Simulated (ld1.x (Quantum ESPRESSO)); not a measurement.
Logarithmic derivatives: Ag, ultrasoft

Ag, ultrasoft, made with ld1.x (Quantum ESPRESSO) 7.5 (PBEsol, non-relativistic). Core [Ar] 3d10 4s2, reference 4p6 4d9 5s2 5p0. Waves: 5s (bound): rcut 1.85, rcutus 2.35 bohr; 5s channel at 1.65 Ry: rcut 1.85, rcutus 2.35 bohr; 4p (bound): rcut 1.35, rcutus 1.70 bohr; 5p (bound, empty): rcut 1.35, rcutus 1.70 bohr; 4d (bound): rcut 0.85, rcutus 0.94 bohr; 4d channel at -0.35 Ry: rcut 0.85, rcutus 0.94 bohr. Local part: all-electron potential smoothed inside 1.05 bohr (lloc = -1). Core correction: none. Augmentation charge: built from norm-conserving waves at rcut, not smoothed further.

The phase is arctan(r·u′/u) with u = r·R(r), unwrapped; energies in Ry, scanned from -6 to 5 Ry. A pole is an energy at which the radial function vanishes at the test radius. The pseudo phase is shifted by a multiple of π to meet the all-electron one at the reference energy, and phase errors are pseudo minus all-electron; the curves can meet again beyond the range given. Levels narrower than the energy grid can be missing from the lists of poles.

Problem. For each channel, where are the poles, and over which energies does the pseudopotential scatter like the atom?

Solution.

```
channel  radius (bohr)  reference energy (Ry)  poles, all-electron  poles, pseudo  unbroken range about the reference energy with phases within 0.05 rad  phase error 1 Ry above the reference energy (rad)
      s           2.54                  -0.38                 2.11           2.11                                                        the whole range                                             -0.001
      p           2.54                  -0.10          -4.45, 3.26    -4.45, 1.17                                       not even at the reference energy                                             +0.227
      d           2.54                  -0.85                -0.63          -0.63                                                        the whole range                                             +0.000
```

Note: ghost state, extra bound levels that the all-electron valence spectrum of the same l lacks: s at -657.6 eV (p not tested). A true bound ghost makes a file unfit for plane-wave use. Its overlap operator is not positive definite in a basis up to 400 Ry (lowest eigenvalue p -0.25), so the file is unfit for use: the generalised eigenproblem breaks down once the basis is large enough, and its test numbers describe a broken file.

Phases in the p channel:

| E (Ry) | all-electron | pseudo |
| --- | --- | --- |
| -6.00 | 1.396 | 1.397 |
| -5.74 | 1.391 | 1.391 |
| -5.48 | 1.384 | 1.385 |
| -5.22 | 1.375 | 1.376 |
| -4.96 | 1.360 | 1.362 |
| -4.70 | 1.320 | 1.322 |
| -4.44 | -1.599 | -1.598 |
| -4.18 | -1.739 | -1.737 |
| -3.92 | -1.762 | -1.759 |
| -3.66 | -1.776 | -1.773 |
| -3.40 | -1.788 | -1.784 |
| -3.14 | -1.801 | -1.796 |
| -2.88 | -1.814 | -1.807 |
| -2.62 | -1.828 | -1.820 |
| -2.36 | -1.845 | -1.835 |
| -2.10 | -1.864 | -1.851 |
| -1.84 | -1.887 | -1.870 |
| -1.58 | -1.916 | -1.892 |
| -1.32 | -1.951 | -1.919 |
| -1.06 | -1.998 | -1.952 |
| -0.80 | -2.061 | -1.993 |
| -0.54 | -2.152 | -2.048 |
| -0.28 | -2.290 | -2.124 |
| -0.02 | -2.517 | -2.234 |
| 0.24 | -2.895 | -2.411 |
| 0.50 | -3.415 | -2.729 |
| 0.76 | -3.871 | -3.341 |
| 1.02 | -4.158 | -4.213 |
| 1.28 | -4.330 | -5.074 |
| 1.54 | -4.440 | -6.135 |
| 1.80 | -4.515 | -6.881 |
| 2.06 | -4.570 | -7.218 |
| 2.32 | -4.612 | -7.395 |
| 2.58 | -4.646 | -7.503 |
| 2.84 | -4.674 | -7.576 |
| 3.10 | -4.699 | -7.630 |
| 3.36 | -4.720 | -7.670 |
| 3.62 | -4.740 | -7.703 |
| 3.88 | -4.760 | -7.729 |
| 4.14 | -4.778 | -7.752 |
| 4.40 | -4.797 | -7.771 |
| 4.66 | -4.816 | -7.787 |
| 4.92 | -4.836 | -7.802 |

Time and hardware: the calculation behind this needed 1.8 s of wall time on one thread (processor not recorded).
